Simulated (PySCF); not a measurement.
Orbital gap (eV) of eight compounds of closed-shell metals: PBE beside HF, computed with PySCF for isolated molecules in the bases named; differences from unrounded values. The eight are the first of their class met in an unordered collection, after screening for sound electronic states; none was chosen by its value. Each molecule has one DFT geometry for both levels.

```csv
molecule,basis,HF,PBE,difference
"BeH₂, SMILES [BeH2]",def2-TZVPD,13.27,[?],[?]
"Al(Me)(OH)2 (CH₅AlO₂), SMILES [CH3][Al]([OH])[OH]",def2-TZVP,14.32,6.18,-8.14
"Li(OH) (HLiO), SMILES [Li][OH]",def2-TZVPD,10.35,[?],[?]
"C3H8AlCl, SMILES C[CH](C)[AlH][Cl]",def2-TZVP,11.91,4.26,-7.65
"Ga(H)2(OEt) (C₂H₇GaO), SMILES C([O][GaH2])C",def2-TZVP,12.85,4.42,-8.43
"Al(Me)(OH)2(OH2) (CH7AlO3), SMILES O.[OH][Al]([OH])[CH3] (of its parts, which are bonded in the computed structure), neutral, multiplicity 1",def2-TZVP,13.93,5.62,-8.31
"Al(PH2)3 (AlH6P3), SMILES [Al]([PH2])([PH2])[PH2]",def2-TZVP,10.71,3.85,-6.86
"Ga(H)2(Me)(OH2) (CH7GaO), SMILES O.[CH3][GaH2] (of its parts, which are bonded in the computed structure), neutral, multiplicity 1",def2-TZVPD,11.34,[?],[?]
```

Question: Fill in the missing entries. (Estimate from the structure and the level; the computed values follow.)

Answer: 
- BeH₂, SMILES [BeH2], PBE: 5.84
- BeH₂, SMILES [BeH2], difference: -7.43
- Li(OH) (HLiO), SMILES [Li][OH], PBE: 3.37
- Li(OH) (HLiO), SMILES [Li][OH], difference: -6.99
- Ga(H)2(Me)(OH2) (CH7GaO), SMILES O.[CH3][GaH2] (of its parts, which are bonded in the computed structure), neutral, multiplicity 1, PBE: 4.51
- Ga(H)2(Me)(OH2) (CH7GaO), SMILES O.[CH3][GaH2] (of its parts, which are bonded in the computed structure), neutral, multiplicity 1, difference: -6.83

PBE lies below HF in 8 and above it in 0 of the eight; the mean signed difference is -7.58 and the largest -8.43 eV.
